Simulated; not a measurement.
Cu(C2H4)2 (C₄H₈Cu) was relaxed with B3LYP-D4 (def2-SVP) in these states: neutral doublet, neutral quartet. The geometries follow in no particular order.

A:

```
atom   x (Å)   y (Å)   z (Å)
 Cu1   0.000   0.000   0.001
  C2   0.787   1.080  -1.548
  C3   0.337   1.947  -0.529
  H4   1.851   0.838  -1.646
  H5   0.181   0.910  -2.445
  H6  -0.625   2.463  -0.620
  H7   1.045   2.391   0.179
  C8  -0.787  -1.080   1.549
  C9  -0.337  -1.947   0.528
 H10  -0.181  -0.911   2.445
 H11  -1.851  -0.839   1.646
 H12  -1.045  -2.390  -0.180
 H13   0.625  -2.463   0.619
```

B:

```xyz
13

Cu   -0.297    0.267   -0.101
C    -0.280   -2.479    0.507
C    -1.211   -1.468   -0.010
H    -0.601   -3.521    0.646
H     0.758   -2.244    0.767
H    -2.076   -1.222    0.639
H    -1.551   -1.608   -1.056
C     0.187    2.252   -0.495
C     1.350    1.511    0.057
H     0.200    2.519   -1.560
H    -0.319    2.984    0.147
H     1.664    1.737    1.084
H     2.176    1.272   -0.626
```

Problem. Judge from the bond lengths which geometry belongs to which state (an estimate).

Solution. A is the neutral doublet (Cu1–C2 2.045 Å, Cu1–C3 2.045 Å, C8–C9 1.412 Å); B is the neutral quartet (Cu1–C2 2.812 Å, Cu1–C3 1.963 Å, C8–C9 1.485 Å).

Timing: of two timed runs behind this (B3LYP-D4/def2-SVP relaxation; inputs of 13 atoms), the shorter took 19 s of wall time and the longer 2.3 min, on 4 threads of Arm Neoverse V1. Launch command: `dft run in.yaml --threads 4 --pin off --events-out ev --progress --plain --max-ram 8704MiB`. The hosts were shared with other jobs. The program was a development build.
